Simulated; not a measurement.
Input (RPA@PBE/cc-pVQZ):

Input:
```yaml
crystal:
  periodic: [false, false, false]
  atoms:
    - {symbol: O, position_ang: [1.15230197, -0.04300574, 0.03429933]}
    - {symbol: C, position_ang: [-0.04514173, 0.30991463, 0.00244234]}
    - {symbol: O, position_ang: [-1.09223509, -0.36937562, -0.03754919]}
    - {symbol: H, position_ang: [-0.20968472, 1.43956304, 0.01134476]}
basis:
  gaussian:
    orbitals: cc-pVQZ
hamiltonian:
  xc: pbe
total_charge: -1
magnetization: {spin_polarized: false}
correlation: {method: rpa, electrons: outside_noble_gas}
```

End of the output:

```
integrals: 0.30 GiB planned
1192 factors; integrals over basis functions are off by at most 7.9e-4 eV
mean field: 0.86 GiB planned
mean field evaluation 1: about -5144.9763 eV, gradient 1.7e1 eV
mean field evaluation 2: about -5144.9736 eV, gradient 1.7e1 eV
mean field evaluation 4: about -5145.4642 eV, gradient 4.8e0 eV
mean field evaluation 8: about -5145.5100 eV, gradient 4.4e-2 eV
mean field evaluation 16: about -5145.5101 eV, gradient 3.2e-6 eV
mean field -5145.51005025 eV, -189.0940065948 hartree, gradient 3.2e-6 eV, S^2 0.000000; 0 other end points of the search recorded, 0 dependent functions left out
3 core orbitals not correlated
reference -5122.28712530 eV, -188.2405798440 hartree; 9, 9 occupied and 183, 183 virtual orbitals, 1192 factors
Total energy: -5150.93993682 eV, -189.2935512456 hartree
```
